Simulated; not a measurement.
Conformers of `CC(C)NB(F)Cl`, each relaxed with PBE0-D4/def2-TZVP. CBS adds the triple-zeta coupled-cluster correction to the MP2 limit.

Not all of them had a frequency check.

Conformer A:

Cartesian coordinates in Å:
```
C -1.613 0.375 -0.062
C -0.200 -0.021 0.334
C 0.469 1.048 1.183
N 0.597 -0.314 -0.844
B 1.224 -1.497 -1.201
F 1.919 -1.565 -2.337
Cl 1.148 -2.955 -0.205
H -1.605 1.290 -0.664
H -2.088 -0.413 -0.649
H -2.225 0.565 0.822
H -0.246 -0.948 0.911
H 0.555 1.987 0.626
H 1.472 0.736 1.480
H -0.113 1.248 2.085
H 0.704 0.464 -1.480
```

Conformer B:

```xyz
15

C     0.711    0.236    1.388
C     0.099   -0.613    0.285
C    -1.422   -0.600    0.328
N     0.612   -0.248   -1.036
B     0.515    0.927   -1.768
F     1.089    0.990   -2.971
Cl   -0.328    2.381   -1.217
H     0.409    1.280    1.291
H     1.801    0.190    1.353
H     0.382   -0.122    2.367
H     0.424   -1.646    0.446
H    -1.775   -0.968    1.294
H    -1.808    0.411    0.189
H    -1.837   -1.236   -0.455
H     1.128   -0.983   -1.495
```

(1) Which is lowest in electronic energy at CCSD(T)/CBS (frozen core, def2 sets), and by how much? (An estimate is asked.)

(2) Give the energies relative to A (kJ/mol) with PBE0-D4/def2-TZVPP, B3LYP-D4/def2-TZVPP, PBE/def2-TZVPP, MP2/def2-TZVPP, SCS-MP2/def2-TZVPP, CCSD/def2-TZVPP, MP2/def2-QZVPP. (Best estimate.)

Answers

(1) The calculation gave: A; B lies 10.5 kJ/mol higher.

(2) Computed: 
| level | B |
| --- | --- |
| PBE0-D4/def2-TZVPP | 10.8 |
| B3LYP-D4/def2-TZVPP | 9.8 |
| PBE/def2-TZVPP | 12.5 |
| MP2/def2-TZVPP | 10.5 |
| SCS-MP2/def2-TZVPP | 11.0 |
| CCSD/def2-TZVPP | 11.1 |
| MP2/def2-QZVPP | 10.6 |

B3LYP here is the variant with VWN-RPA as its local correlation; programs differ in this.

Wall times of runs on species here (15 atoms): PBE0-D4/def2-TZVPP single point (2 runs), 2.3 to 4 s each; B3LYP-D4/def2-TZVPP single point (2 runs), 4.2 to 4.7 s each; MP2/def2-QZVPP single point (2 runs), 4.4 to 4.6 s each; CCSD(T)/def2-TZVPP single point (2 runs), 8 to 10 s each; PBE0-D4/def2-TZVP relaxation (2 runs), 20 to 21 s each. They ran on one NVIDIA H100 GPU, with 2 threads of AMD EPYC 7R13. The hosts and some GPUs were shared, and the program was a development build.
